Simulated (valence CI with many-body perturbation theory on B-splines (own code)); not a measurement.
Results of a calculation; reference values are marked as such.
## Th⁶⁺: magnetic and hyperfine properties of the levels

Level of theory: valence CI with perturbative core correlation (CI+MBPT): six valence electrons over a frozen Dirac-Fock core [Xe] 4f14 5d10, a basis of 9 s, 9 p, 8 d, 6 f, 3 g, 1 h functions for each j, with the one-electron correlation potential Σ1 (screened to all orders), the two-electron term Σ2, the three-electron term Σ3, Breit, model QED; selected single and double excitations, second order for the rest, scaled by the run's own slope (own B-spline code, finite nucleus).

With an open or low-lying f shell, different configurations can be misplaced against each other by up to about 5,000 cm⁻¹. No measured spectrum was set against this ion. As an estimate, levels hold to about 250 cm⁻¹ or 0.2 % of their energy and the worst to 1 %, as in measured heavy ions of charge 2 to 7; those with d or f electrons hold less well. Among the levels kept, up to 690 cm⁻¹ of a level comes from second order outside the variational space, and about a tenth of that is noise between levels of different J, which matters for small intervals.

A/g_I is the dipole constant over the nuclear g factor μ/I (μ in nuclear magnetons, uniformly magnetised nucleus), B/Q the quadrupole constant per barn. Both hold the static response of the core; the bare values leave it out. Large factors of s and p1/2 electrons are usually good to 5 to 10 %; those of open d and f shells near neutrality can be off by tens of per cent, and small factors of p3/2, d and f electrons come from cancelling terms and can be off by a factor of two or in sign, in half-filled shells by more. B is blank for J = 1/2, where it vanishes, and for nearly pure S terms. Energies count from the lowest level. Levels with J = 0 are left out.

Levels are named by their leading jj configuration (3d3/2^4 stands for four electrons in 3d with j = 3/2), which in mixed levels can hold well under half, so a name can repeat and another be missing. Letters in brackets count levels of one name in rising energy.

```csv
Level,E (eV),g,A/g_I (MHz),A/g_I bare,B/Q (MHz/b),B/Q bare
(6s^2 6p1/2^2 6p3/2^2) J=2,0.000,1.363,3050,2430,2360,2110
(6s^2 6p1/2 6p3/2^3) J=1,8.714,1.500,-9940,-9800,-4300,-3790
(6s^2 6p1/2 6p3/2^3) J=2,9.587,1.135,15800,14600,-10900,-9600
(5f5/2 6s^2 6p1/2^2 6p3/2) J=3,15.144,0.982,1160,1090,-1910,-1860
(5f5/2 6s^2 6p1/2^2 6p3/2) J=4,15.685,1.162,997,976,2170,1600
(5f5/2 6s^2 6p1/2^2 6p3/2) J=2,15.929,0.954,1080,1170,-3880,-3460
(5f5/2 6s^2 6p1/2^2 6p3/2) J=1,16.158,0.383,-424,394,386,241
(5f7/2 6s^2 6p1/2^2 6p3/2) J=5,16.473,1.237,820,762,4230,3170
(5f7/2 6s^2 6p1/2^2 6p3/2) J=3,16.524,1.186,215,416,-5770,-5310
(5f7/2 6s^2 6p1/2^2 6p3/2) J=4,17.428,1.077,1050,1000,1660,1100
(5f7/2 6s^2 6p1/2^2 6p3/2) J=2,18.112,0.972,-589,-18.9,678,298
(5f5/2 6s^2 6p1/2 6p3/2^2) J=3 [a],23.095,0.981,4620,4400,-6800,-6140
(5f5/2 6s^2 6p1/2 6p3/2^2) J=2 [a],23.136,0.820,3890,3770,-2540,-2370
(6s^2 6p1/2^2 6p3/2 6d3/2) J=2,23.434,1.084,3510,2970,24.4,2.76
(5f5/2 6s^2 6p1/2 6p3/2^2) J=1 [a],23.544,0.522,3890,4180,610,455
(5f5/2 6s^2 6p1/2 6p3/2^2) J=4 [a],23.558,1.149,2030,1970,-2280,-2270
(6s^2 6p1/2^2 6p3/2 6d3/2) J=1,23.793,1.204,-1050,-1400,-2350,-1910
(5f7/2 6s^2 6p1/2 6p3/2^2) J=4,23.907,1.171,-421,-362,1430,1.00e+03
(6s^2 6p1/2^2 6p3/2 6d3/2) J=3,23.943,1.199,1760,1320,5030,4230
(5f7/2 6s^2 6p1/2 6p3/2^2) J=5 [a],24.023,1.208,-1400,-1240,4350,3410
(5f5/2 6s^2 6p1/2 6p3/2^2) J=3 [b],24.366,1.192,-598,-409,-2530,-2320
(6s^2 6p1/2^2 6p3/2 6d5/2) J=2,24.538,1.328,15200,13900,-6330,-5660
(5f5/2 6s^2 6p1/2 6p3/2^2) J=5,24.563,1.068,6330,5930,991,626
(5f5/2 6s^2 6p1/2 6p3/2^2) J=2 [b],24.866,1.059,2500,2490,-152,-162
(6s^2 6p1/2^2 6p3/2 6d5/2) J=4,24.880,1.295,987,685,6060,4880
(5f7/2 6s^2 6p1/2 6p3/2^2) J=5 [b],24.988,1.138,5270,4910,-434,-728
(5f5/2 6s^2 6p1/2 6p3/2^2) J=4 [b],25.066,1.114,-667,-614,1090,777
(5f7/2 6s^2 6p1/2 6p3/2^2) J=6,25.298,1.166,5570,5230,1030,461
(5f5/2 6s^2 6p1/2 6p3/2^2) J=1 [b],25.324,0.638,1710,1580,199,159
(5f7/2 6s^2 6p1/2 6p3/2^2) J=2,25.362,1.025,5020,5040,-2160,-2050
(5f7/2 6s^2 6p1/2 6p3/2^2) J=3,25.750,1.057,6890,6660,964,686
```

(1) Take the isotope of mass number 229, with I = 5/2, μ = 0.46 μN and Q = 3.11 b. What is the hyperfine structure of (5f5/2 6s^2 6p1/2^2 6p3/2) J=2?

Results:

(1) From the table A = 198 MHz, B = -12100 MHz. Shifts from the centre of gravity in MHz: F = 1/2: -9860, F = 3/2: -4110, F = 5/2: 2430, F = 7/2: 5240, F = 9/2: -2040.

Timing: the calculation behind this took 35 min of wall time on one thread of Intel Xeon at 2.3 GHz. The host was shared, so the time is rough.
